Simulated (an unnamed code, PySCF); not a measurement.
cyclohexane (C6H12), singlet, at a GFN2-xTB geometry. Base run: CASSCF(2,3)/STO-3G in PySCF.

PySCF was given this input:
```python
from pyscf import gto, scf, mcscf
import numpy

mol = gto.Mole()
mol.atom = '''
    C    -0.65342719    1.12785033   -0.67385261
    C     0.76040020    1.24983573   -0.11310605
    C     1.45803252   -0.10713894   -0.12551185
    C     0.65342719   -1.12785033    0.67385261
    C    -0.76040020   -1.24983573    0.11310605
    C    -1.45803252    0.10713894    0.12551185
    H    -0.60183522    0.80966496   -1.71793221
    H    -1.15095342    2.09982864   -0.64473480
    H     1.33401528    1.96908217   -0.70197983
    H     0.71121256    1.62146226    0.91328576
    H     1.55708191   -0.45308207   -1.15726686
    H     2.46236684   -0.01359637    0.29363537
    H     1.15095342   -2.09982864    0.64473480
    H     0.60183522   -0.80966496    1.71793221
    H    -1.33401528   -1.96908217    0.70197983
    H    -0.71121256   -1.62146226   -0.91328576
    H    -1.55708191    0.45308207    1.15726686
    H    -2.46236684    0.01359637   -0.29363537
'''
mol.basis = 'sto-3g'
mol.verbose = 4
mol.build()

mf = scf.RHF(mol)
mf.kernel()
mc = mcscf.CASSCF(mf, 3, 2)
mc.fix_spin_(ss=0.0)
mc.kernel()
occ = numpy.linalg.eigvalsh(mc.fcisolver.make_rdm1(mc.ci, mc.ncas, mc.nelecas))[::-1]
ss = mc.fcisolver.spin_square(mc.ci, mc.ncas, mc.nelecas)[0]
print('natural occupations', occ.round(4), ' <S^2>', round(ss, 4))
```

Programs used: unnamed code, PySCF; a row that names a program was run with it.

Each row names what was changed in the base input (with any setting that the change needs).

```tsv
change	ΔE vs base (kcal/mol)	natural occupations	<S^2> of the state	outcome
base	0.000	1.98 0.02 0.00	0.00	converged
active space = 8 electrons, 7 orbitals	-	-	-	not converged
code = unnamed; correction = SC-NEVPT2, all electrons	(withheld)	-	-	converged
code = unnamed	-0.94	-	-	converged
orbitals = fixed (CASCI)	8.51	2.00 0.00 0.00	0.00	converged
fix_spin_ = off	0.000	1.98 0.02 0.00	0.00	converged
active space = 4 electrons, 4 orbitals	(withheld)	(withheld)	0.00	converged
start = MP2 natural orbitals	6.97	2.00 0.00 0.00	0.00	converged
orbitals = fixed (CASCI); correction = SC-NEVPT2	(withheld)	2.00 0.00 0.00	0.00	converged
active space = 6 electrons, 7 orbitals	-18.23	1.98 1.98 1.98 0.02 0.02 0.02 0.00	0.00	converged
conv_tol = 1e-5	0.305	1.98 0.02 0.00	0.00	converged
```

**Question.** Complete the blanks.

**Answer.** 
- code = unnamed; correction = SC-NEVPT2, all electrons, ΔE vs base (kcal/mol): -186.1
- active space = 4 electrons, 4 orbitals, ΔE vs base (kcal/mol): -8.70
- active space = 4 electrons, 4 orbitals, natural occupations: 1.98 1.98 0.02 0.02
- orbitals = fixed (CASCI); correction = SC-NEVPT2, ΔE vs base (kcal/mol): -184.8

Active orbitals are taken around the Fermi level unless the row says otherwise; CASSCF can end in different local minima, and two programs can end on different orbitals. State-averaged rows give the lowest state.
